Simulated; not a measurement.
The numbers below are computed, except where a source is named.
The mean radii <r> (bohr) of the occupied orbitals of an atom or ion are listed with their occupations. Level of theory: non-relativistic Kohn-Sham, TPSS, spin-polarised, spherical densities, point nucleus; meta-GGA in the generalised Kohn-Sham scheme (a radial shooting solver on a logarithmic mesh with Libxc functionals).

orbital  occ.      <r>
1s down     1  0.01574
1s up       1  0.01574
2s up       1  0.06579
2s down     1  0.06579
2p up       3  0.05546
2p down     3  0.05546
3s up       1   0.1632
3s down     1   0.1632
3p up       3   0.1547
3p down     3   0.1547
3d up       5   0.1338
3d down     5   0.1338
4s up       1   0.3455
4s down     1   0.3455
4p up       3   0.3443
4p down     3   0.3442
4d up       5   0.3389
4d down     5   0.3389
4f up       7   0.3226
4f down     7   0.3225
5s up       1   0.7070
5s down     1   0.7052
5p up       3   0.7345
5p down     3   0.7325
5d up       5   0.8089
5d down     5   0.8068
6s up       1    1.595
6s down     1    1.623
6p up       3    1.790
6p down     3    1.831
5f up       7    1.143
5f down     1    1.179

Name the element and its charge. Open shells, if any, are filled with parallel spins first.

Answer. Z = 96, curium, charge +2: Cm2+ in [Rn] 5f8. The 1s radius gives Z: for a bare nucleus <r> = 1.5/Z, 0.01562 bohr for Z = 96, and screening makes it slightly larger (0.01574 here). The occupations add up to 94, and the charge is Z minus that.

Cost: the run behind this took 0.3 s of wall time on one thread (processor not recorded).
